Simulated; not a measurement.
C2H5BOSi. The species carries charge 0 and has multiplicity 1. The bonds changed during the relaxation, so this is another structure than the one it started from.

```
atom    x (Å)    y (Å)    z (Å)
  O1   2.4760   1.3159   0.2626
  C2   1.3777   1.0421   0.4196
  B3  -0.0187   0.6451   0.6459
  C4  -0.9651   0.2929  -0.6249
 Si5  -0.0490  -1.2212  -0.1230
  H6  -0.4001   0.8090   1.7662
  H7  -2.0242   0.3643  -0.4008
  H8  -0.7156   0.7237  -1.5899
  H9   1.0303  -1.6894  -1.0193
 H10  -0.7114  -2.2824   0.6635
```

What are the harmonic wavenumbers in cm⁻¹ at PBE0-D4/def2-TZVP (finite differences of forces, unscaled)? (Best estimate.)

The calculation gave: 106, 158, 420, 474, 506, 537, 577, 584, 666, 680, 791, 844, 888, 910, 924, 971, 1159, 1397, 2160, 2253, 2278, 2624, 3138, 3219.

Is this a minimum?

Yes, all 24 modes are real.

Give the ideal-gas thermochemistry at 298.15 K and 1 bar (rigid rotor, harmonic oscillator; point group C1, symmetry number 1).

Zero-point energy 169.1 kJ/mol; H(298) − E = 187.6 kJ/mol; entropy 321.5 J/(mol·K), of which translation 164.1, rotation 109.8, vibration 47.6; G(298) − E = 91.7 kJ/mol.

Rotational constants (cm⁻¹)?

0.2815, 0.08818, 0.07618.

Wall times of runs on this molecule (10 atoms): PBE0-D4/def2-TZVP relaxation, 49 s; PBE0-D4/def2-TZVP vibrational analysis, 3.4 min. They ran on 2 threads of Arm Neoverse V2. The hosts were shared with other jobs. The program was a development build.
